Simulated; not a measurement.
`F[SiH2]N[Si](F)(Cl)Cl` + HI → `F[SiH2]I` + `N[Si](F)(Cl)Cl` at 600 K and 1 bar (ligand exchange at the Si–N bond).

Isolated molecules relaxed with PBE0-D4/def2-TZVP; ΔE leaves out vibrations. CCSD(T)/CBS is the MP2 limit (def2-TZVPP, def2-QZVPP) plus CCSD(T) − MP2 in def2-TZVPP, frozen cores. def2 core potentials past Kr. For I outer-core shells are correlated without core-valence functions, which leaves a few kJ/mol of doubt a bond. Each species was taken in one conformer, which may not be the lowest.

```
                species  CCSD(T)/CBS energy (Eh)  H − E (kJ/mol)  S (J/(mol·K))
`F[SiH2]N[Si](F)(Cl)Cl`              -1754.12128           193.2          537.6
                     HI               -298.03592            31.6          227.0
             `F[SiH2]I`               -687.61044            90.1          351.4
       `N[Si](F)(Cl)Cl`              -1364.55198           141.5          428.9
```

H − E and S are ideal-gas, rigid-rotor, harmonic terms from PBE0-D4/def2-TZVP, for one conformer and one mirror image of each species. 1 Eh = 2625.50 kJ/mol, R = 8.31446 J/(mol·K).

Question: By hand: ΔE, ΔH, ΔS and ΔG.

Answer: ΔE = (-687.61044) + (-1364.55198) − (-1754.12128) − (-298.03592) = -0.00522 Eh = -13.7 kJ/mol. Δ(H − E) = 90.1 + 141.5 − 193.2 − 31.6 = 6.8, so ΔH = -6.9 kJ/mol. ΔS = 351.4 + 428.9 − 537.6 − 227.0 = 15.7 J/(mol·K). ΔG = -6.9 − 600 × (15.7)/1000 = -16.3 kJ/mol.

Question: By hand: the equilibrium constant, and the temperature at which ΔG would vanish if ΔH and ΔS stayed fixed.

Answer: log₁₀ K = −ΔG/(RT ln 10) = 1.4. ΔH and −TΔS have one sign here, so there is no such temperature.

TΔS isn't small against ΔH here. A doubt of 5 kJ/mol in ΔE shifts log₁₀ K by 0.4 here. Other conformers and mirror images would add mixing entropy, several J/(mol·K) or more a flexible species. Modes under 60 cm⁻¹, often nearly free rotors, make the harmonic entropy too high. These are equilibria of isolated gas molecules and say nothing of rates. Largest T1 diagnostic: 0.011 (customary marks: 0.02 for closed shells, 0.045 for open ones).

Wall-clock times of runs on species here (2 to 10 atoms): PBE0-D4/def2-TZVPP single point (4 runs), 0.35 to 13 s each on 2 to 4 threads; MP2/def2-QZVPP single point (3 runs), 5.5 to 7 s each on 2 to 4 threads, plus one NVIDIA H100 GPU for one of the runs; CCSD(T)/def2-TZVPP single point (4 runs), 0.8 to 19 s each on 2 to 4 threads, plus one NVIDIA H100 GPU for one of the runs; PBE0-D4/def2-TZVP vibrational analysis (4 runs), 3.6 to 76 s each on 2 to 4 threads, plus one NVIDIA H100 GPU for one of the runs. The processor wasn't recorded. Some GPUs were shared with other jobs. The program was a development build.
